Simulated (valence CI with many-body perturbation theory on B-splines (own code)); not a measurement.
Which ion has this spectrum?

A relativistic CI+MBPT calculation for an atom or ion with 5 electrons gives these levels (eV):

```tsv
J	Parity	E	g
1/2	odd	0	0.54
1/2	even	512	1.90
3/2	odd	8882	1.25
3/2	even	9227	1.57
5/2	even	9264	1.24
3/2	even	9404	0.93
1/2	even	9409	1.27
3/2	odd	9919	1.26
5/2	even	18136	1.38
1/2	even	18327	1.87
3/2	even	18329	1.13
3/2	odd	18707	1.40
5/2	odd	18720	1.11
1/2	odd	18829	0.54
```

The energies are calculated, and their last digits are not significant.

Which is it?
A. Bh102+
B. Mt104+
C. Db100+
D. Rf99+

A. Bh102+, ground level (2s^2 2p1/2) J=1/2.

Timing: the calculation behind this needed 99 s of wall time on one thread of Arm Neoverse V1. The host was shared, so the time is rough.
